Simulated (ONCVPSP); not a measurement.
**Cutoff test, chromium, ONCV**

- Element: chromium (Cr)
- Generator: ONCVPSP 4.0.1
- Type: optimised norm-conserving Vanderbilt (ONCV)
- Functional: PBEsol
- Relativity: scalar-relativistic
- Frozen core: [Ne]
- Valence charge: 14
- Reference configuration: 3s2 3p6 3d5 4s1
- Partial waves: 3s+4s: rc 1.35 bohr, ncon 4, nbas 7, qcut 9.9 1/bohr, 2 projectors; 3p: rc 1.50 bohr, ncon 4, nbas 7, qcut 7.6 1/bohr, 2 projectors, debl 3.7 Ha; 3d: rc 1.90 bohr, ncon 4, nbas 9, qcut 7.6 1/bohr, 1 projector
- Local potential: polynomial inside 0.90 bohr (lpopt 5, dvloc0 0 Ha)
- Core correction: Teter function, fcfact 2.75, rcfact 1.75

**Question.** For each optimised wave give the share of its norm inside rc, the residual kinetic energy above qcut (Ha) and the cutoffs (Ha) for errors of 10, 1, 0.1 and 0.01 mHa per electron.

**Answer.**

| wave | norm inside rc | residual KE | 10 mHa | 1 mHa | 0.1 mHa | 0.01 mHa |
| --- | --- | --- | --- | --- | --- | --- |
| 3s | 0.901 | 3.7e-07 | 23.7 | 31.7 | 37.7 | 42.5 |
| 4s | 0.029 | 1.7e-07 | 12.0 | 25.5 | 34.0 | 40.5 |
| 3p | 0.902 | 5.7e-05 | 18.9 | 23.8 | 27.8 | 57.8 |
| p projector 2 | 0.099 | 5.1e-05 | 17.6 | 23.1 | 27.7 | 40.8 |
| 3d | 0.750 | 3.0e-05 | 20.1 | 23.9 | 27.0 | 63.0 |

The occupied waves need 32 Ha and 38 Ha for 1 and 0.1 mHa. 1 of 4 tests not solved or not reliable.

The ONCVPSP run behind this took 4 s (wall time) on one thread (processor not recorded).
